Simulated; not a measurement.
Isoelectronic series with 13 electrons, each ion in its NIST ground configuration. Method: scalar-relativistic Kohn-Sham, r2SCAN, spin-polarised, spherical densities, finite nucleus; open shells are filled with parallel spins first (spin-orbit coupling, left out, can overturn this in heavy ions); meta-GGA in the generalised Kohn-Sham scheme; Fermi nuclear charge, rms radius of each element as measured or else 0.836 A^(1/3) + 0.57 fm; computed with a radial shooting solver on a logarithmic mesh with Libxc functionals. Total energies (hartree) and mean radii <r> (bohr) (* marks an orbital that is empty in some or all of the ions):

| ion | configuration | E (hartree) | 3p down* | 3p up | 3s down | 3s up | 2p down |
|---|---|---|---|---|---|---|---|
| Al | [Ne] 3s2 3p1 | -242.79133 | 3.241 | 3.367 | 2.548 | 2.591 | 0.6020 |
| Ar5+ | [Ne] 3s2 3p1 | -521.35883 | 1.287 | 1.282 | 1.226 | 1.222 | 0.3734 |
| V10+ | [Ne] 3s2 3p1 | -910.65795 | 0.8341 | 0.8313 | 0.8283 | 0.8256 | 0.2707 |
| Ni15+ | [Ne] 3s2 3p1 | -1411.95961 | 0.6201 | 0.6183 | 0.6274 | 0.6256 | 0.2122 |
| As20+ | [Ne] 3s2 3p1 | -2027.13658 | 0.4938 | 0.4927 | 0.5048 | 0.5035 | 0.1743 |
| Sr25+ | [Ne] 3s2 3p1 | -2758.57235 | 0.4102 | 0.4094 | 0.4217 | 0.4207 | 0.1477 |
| Tc30+ | [Ne] 3s2 3p1 | -3609.17988 | 0.3504 | 0.3499 | 0.3614 | 0.3607 | 0.1279 |
| Cd35+ | [Ne] 3s2 3p1 | -4582.46016 | 0.3056 | 0.3052 | 0.3156 | 0.3150 | 0.1127 |
| I40+ | [Ne] 3s2 3p1 | -5682.57998 | 0.2707 | 0.2703 | 0.2794 | 0.2790 | 0.1006 |
| Ce45+ | [Ne] 3s2 3p1 | -6914.4626 | 0.2426 | 0.2423 | 0.2501 | 0.2498 | 0.09065 |
| Eu50+ | [Ne] 3s2 3p1 | -8283.8876 | 0.2195 | 0.2193 | 0.2258 | 0.2255 | 0.08239 |
| Er55+ | [Ne] 3s2 3p1 | -9797.7436 | 0.2002 | 0.2001 | 0.2053 | 0.2051 | 0.07540 |
| Ta60+ | [Ne] 3s2 3p1 | -11464.1515 | 0.1838 | 0.1837 | 0.1876 | 0.1875 | 0.06939 |
| Pt65+ | [Ne] 3s2 3p1 | -13292.7791 | 0.1697 | 0.1696 | 0.1722 | 0.1721 | 0.06417 |
| Bi70+ | [Ne] 3s2 3p1 | -15295.1526 | 0.1574 | 0.1573 | 0.1587 | 0.1586 | 0.05959 |
| Ra75+ | [Ne] 3s2 3p1 | -17484.9196 | 0.1465 | 0.1464 | 0.1466 | 0.1465 | 0.05552 |

Run times: 16 timed runs behind this took 0.11 to 0.16 s of wall time each (median 0.11 s), on one thread (processor not recorded).
